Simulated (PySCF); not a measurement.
Two species compared at the same levels of theory.

First species: C8H9F.
SMILES: `C=CC(=C)C(=C)/C=C\F`

Second species: C6H8O4S.
Atom-mapped SMILES: `[CH3:1][O:2][C:3]1=[C:4]([O:5][CH3:6])[S:7](=[O:8])(=[O:9])[CH:10]=[CH:11]1` (hydrogens: H12, H13, H14 on C1; H15, H16, H17 on C6; H18 on C10; H19 on C11)

Levels: PBE0/pcSseg-1 for dipole moment, HOMO energy, LUMO energy and HOMO–LUMO gap; GFN2-xTB for rotational constant A and rotational constant C. Geometries: GFN2-xTB. Each species is one conformer at its optimised geometry, gas phase, non-relativistic unless stated. Electronic properties by PySCF.

The conformers computed, where there is a choice (atom-mapped SMILES and torsion angles):
- `[CH2:1]=[CH:2][C:3](=[CH2:4])[C:5](=[CH2:6])/[CH:7]=[CH:8]\[F:9]`: C1–C2–C3–C4 -179°, C2–C3–C5–C6 75°, C3–C5–C7–C8 11°
- `[CH3:1][O:2][C:3]1=[C:4]([O:5][CH3:6])[S:7](=[O:8])(=[O:9])[CH:10]=[CH:11]1`: C1–O2–C3–C4 0°, C3–C4–O5–C6 180°

Values for the first species:

```
Dipole moment         : 1.22 D
HOMO energy           : -6.45 eV
LUMO energy           : -0.88 eV
HOMO–LUMO gap         : 5.57 eV
Rotational constant A : 1.964 GHz
Rotational constant C : 1.229 GHz
```

Task: Estimate the same properties for the second species, and the change in each.

Result: 
```json
{"property": "dipole moment", "first": "1.22 D", "second": "3.30 D", "second less first": "+2.08 D"}
{"property": "HOMO energy", "first": "-6.45 eV", "second": "-6.28 eV", "second less first": "+0.17 eV"}
{"property": "LUMO energy", "first": "-0.88 eV", "second": "-1.89 eV", "second less first": "-1.01 eV"}
{"property": "HOMO–LUMO gap", "first": "5.57 eV", "second": "4.39 eV", "second less first": "-1.18 eV"}
{"property": "rotational constant A", "first": "1.964 GHz", "second": "1.516 GHz", "second less first": "-0.448 GHz"}
{"property": "rotational constant C", "first": "1.229 GHz", "second": "0.646 GHz", "second less first": "-0.583 GHz"}
```

On the first: The dipole matches unit charges of opposite sign 0.25 Å apart (1 e·Å = 4.8032 D). A dipole of 1.22 D is allowed in C1, and pure rotational transitions are dipole-allowed.

On the second: The dipole matches unit charges of opposite sign 0.69 Å apart (1 e·Å = 4.8032 D). A dipole of 3.30 D is allowed in Cs, and pure rotational transitions are dipole-allowed.

Run times: of two timed runs behind this (PBE0/pcSseg-1 NMR shielding; inputs of 18 to 19 atoms), the shorter took 68 s of wall time and the longer 87 s, on one thread of Arm Neoverse V2 or Intel Xeon at 2.5 GHz. The hosts were shared with other jobs.
